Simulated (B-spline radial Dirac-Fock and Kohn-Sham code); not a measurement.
Compton profile of Cm⁵⁶⁺

System: the Cm⁵⁶⁺ ion in the configuration [Kr] 4d4.

The run's input, task.json:

```json
{"items": [{
  "Z": 96,
  "q": 56,
  "cfg": [[1, 0, 2], [2, 0, 2], [2, 1, 6], [3, 0, 2], [3, 1, 6], [3, 2, 10], [4, 0, 2], [4, 1, 6], [4, 2, 4]],
  "A": 247,
  "rrms": 5.8153,
  "do": ["scatter"],
  "s": [0.0, 0.05, 0.06, 0.08, 0.09, 0.11, 0.13, 0.16, 0.19, 0.22, 0.26, 0.31, 0.37, 0.44, 0.53, 0.63, 0.75, 0.89, 1.06, 1.27, 1.51, 1.79, 2.14],
  "pz": [0, 0.1, 0.13, 0.18, 0.24, 0.31, 0.42, 0.56, 0.74, 0.99, 1.3, 1.8, 2.3, 3.1, 4.1, 5.5, 7.4, 9.8, 13.0, 17.0, 23.0],
  "hv_scatter": [1000, 8047.8, 10000, 17479.3, 20000, 200000, 500000, 1000000]
}]}
```

Launch: `python xray_run.py task.json out`

Level of theory: the impulse approximation on Dirac-Fock densities; an atomic code on a B-spline grid. pz is in atomic units of momentum; subshell profiles are per electron, for a selection of subshells; open shells are spread over both j values by their weights.

```
  pz  J total  J 1s1/2  J 3d5/2  J 4d3/2  J 4d5/2
   0    1.436  0.00694   0.0233   0.0465   0.0475
0.56    1.432  0.00693   0.0233   0.0465   0.0475
0.74    1.429  0.00693   0.0233   0.0465   0.0475
0.99    1.425  0.00693   0.0233   0.0465   0.0475
 1.3    1.416  0.00693   0.0233   0.0465   0.0475
 1.8    1.399  0.00693   0.0233   0.0465   0.0475
 2.3    1.375  0.00693   0.0233   0.0464   0.0474
 3.1    1.325  0.00692   0.0233   0.0463   0.0472
 4.1    1.243  0.00691   0.0233   0.0456   0.0465
 5.5    1.102  0.00688   0.0233   0.0429   0.0435
 7.4   0.9008  0.00684   0.0231   0.0349   0.0347
 9.8   0.6940  0.00678   0.0222   0.0209   0.0200
  13   0.5167  0.00666   0.0198  0.00745  0.00689
  17   0.3691  0.00647   0.0152  0.00297  0.00305
  23   0.2204  0.00612  0.00832  0.00266  0.00274
```

J(0) = 1.436. The 4p3/2 subshell gives the largest part, 18 %.

Mean momentum ⟨p⟩ by subshell (a.u.): 1s1/2 121, 2s1/2 43.0, 2p1/2 55.6, 2p3/2 43.5, 3s1/2 21.5, 3p1/2 25.5, 3p3/2 22.0, 3d3/2 26.3, 3d5/2 25.2, 4s1/2 12.9, 4p1/2 14.5, 4p3/2 13.2, 4d3/2 15.0, 4d5/2 14.6.

Values without a named source are computed, but for edge energies of neutral atoms, which are taken from tables.
